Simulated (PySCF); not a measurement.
## Electron correlation in Rn⁵⁷⁺ (radon, charge +57)

[Ar] 3d10 4s1, 2S determinant. Calculation: PySCF 2.14, in an even-tempered Gaussian basis (18 s from 8.3 bohr⁻², ratio 2.5; 14 p from 11 bohr⁻², ratio 2.5; 7 d from 19 bohr⁻², ratio 2.5; 4 f from 48 bohr⁻², ratio 2.7; 4 g from 72 bohr⁻², ratio 2.7); the spin-free X2C one-electron Hamiltonian (Gaussian nucleus). Frozen: [Ne]; 19 electrons correlated; the 27 highest virtual orbitals of each spin left out.

MP2 pair energies summed by pair of shells (mhartree):

| pair | energy | share (%) |
| --- | --- | --- |
| 3d-3d | -425.14 | 47.9 |
| 3p-3d | -233.19 | 26.3 |
| 3p-3p | -68.32 | 7.7 |
| 3s-3d | -53.22 | 6.0 |
| 3d-4s | -53.12 | 6.0 |
| 3s-3p | -30.72 | 3.5 |
| 3p-4s | -15.72 | 1.8 |
| 3s-3s | -4.88 | 0.6 |
| 3s-4s | -2.42 | 0.3 |

Total MP2 correlation energy: -886.72 mhartree.

At this charge the one-electron X2C treatment keeps the bare 1/r₁₂, with no two-electron picture change or Breit term. The effect here is smaller than on the frozen 1s shell; and a scalar Hamiltonian misses the large spin-orbit splitting of the p shells, which matters for ns² → np² pairs.
